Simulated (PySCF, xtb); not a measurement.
C3H6BFO, SMILES OCB(F)C=C. Other conformers were not sampled.

Harmonic wavenumbers (cm⁻¹) from GFN2-xTB in xtb at its own minimum, in rising order: 73, 80, 138, 233, 258, 324, 408, 498, 524, 694, 785, 939, 1012, 1039, 1042, 1115, 1138, 1237, 1288, 1299, 1332, 1407, 1440, 1644, 2827, 2942, 3042, 3083, 3112, 3570.

Question: What does PBE-D3(BJ)/def2-SVP in PySCF give at its own minimum? (Estimate from the structure and the level; the computed values follow.)

Answer: 89, 96, 153, 236, 294, 369, 418, 491, 532, 692, 830, 978, 980, 1031, 1036, 1113, 1138, 1231, 1264, 1327, 1349, 1376, 1390, 1633, 2872, 2960, 3052, 3081, 3148, 3714. Paired by order, the mean absolute difference is 24 cm⁻¹ and the zero-point energies are 55.1 and 55.6 kcal/mol.
